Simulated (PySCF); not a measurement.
Run times: berkelium in even-tempered 18s14p9d4f3g

Measured wall times of calculations with PySCF 2.14 in an even-tempered Gaussian basis (18 s from 6.9 bohr⁻², ratio 2.5; 14 p from 9 bohr⁻², ratio 2.5; 9 d from 9 bohr⁻², ratio 2.5; 4 f from 44 bohr⁻², ratio 2.7; 3 g from 66 bohr⁻², ratio 2.7), with the spin-free X2C one-electron Hamiltonian (Gaussian nucleus), run from one Python driver. Hardware: 2 threads of Neoverse-V1 on a shared host, 2.6 GiB allowed. The two-electron integrals over 160 functions were computed once and kept in memory (3 CPU seconds with the set-up); the times below exclude them. Kohn-Sham runs start from converged Hartree-Fock orbitals.

Launch command (the driver calls PySCF for each step listed in the task file):

```bash
OMP_NUM_THREADS=2 python atomrun2.py TASK.json OUT
```

```tsv
species	step	iterations	wall time (s)
Bk⁵¹⁺ [Kr] 4d10	UHF with spin-orbit constants	1	14
Bk⁵¹⁺ [Kr] 4d10	LDA	5	1.7
Bk⁵¹⁺ [Kr] 4d10	PBE	5	2.3
Bk⁵¹⁺ [Kr] 4d10	PBE0	5	4.6
Bk⁵¹⁺ [Kr] 4d10	MP2 (18 electrons)		3.4
Bk⁵²⁺ [Kr] 4d9	UHF with spin-orbit constants	4	13
Bk⁵²⁺ [Kr] 4d9	LDA	5	1.7
Bk⁵²⁺ [Kr] 4d9	PBE	5	2.3
Bk⁵²⁺ [Kr] 4d9	PBE0	5	4.6
Bk⁵²⁺ [Kr] 4d9	r2SCAN	4	4.7
Bk⁵²⁺ [Kr] 4d9	MP2 (17 electrons)		3.3
```

Problem. Roughly how long does r2SCAN take for Bk⁵¹⁺ [Kr] 4d10 here?

Solution. About 4.7 s.

Peak memory of the process: 1.6 GiB. Times on a shared host vary from run to run.
